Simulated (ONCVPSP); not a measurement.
# Transferability test, ONCV potential for Ga

* Element: Ga (Z = 31)
* Generator: ONCVPSP 4.0.1
* Type: optimised norm-conserving Vanderbilt (ONCV)
* Functional: PBE
* Relativity: scalar-relativistic
* Frozen core: [Ne]
* Valence charge: 21
* Reference configuration: 3s2 3p6 3d10 4s2 4p1
* Partial waves: 3s+4s: rc 1.25 bohr, ncon 4, nbas 7, qcut 12 1/bohr, 2 projectors; 3p+4p: rc 1.30 bohr, ncon 4, nbas 8, qcut 13.3 1/bohr, 2 projectors; 3d: rc 1.35 bohr, ncon 4, nbas 8, qcut 12.3 1/bohr, 3 projectors, debl 1.4 Ha
* Local potential: polynomial inside 1.00 bohr (lpopt 5, dvloc0 1 Ha)
* Core correction: none

Energies are relative to the spin-unpolarised reference configuration 3s2 3p6 3d10 4s2 4p1; without spin polarisation the order of configurations can differ from experiment. Not all tests gave a result: 1 of 4 tests not solved or not reliable.

```
valence configuration  charge  ΔE all-electron (eV)  error AE − PS (meV)
 3s2 3p6 3d10 4s2 4p0      +1                 5.688                 -0.4
 3s2 3p6 3d10 4s1 4p0      +2                26.817                 -1.1
 3s2 3p6 3d10 4s1 4p2       0                 6.538                 -0.3
```

The ONCVPSP run behind this needed 4.8 s on one thread (processor not recorded).
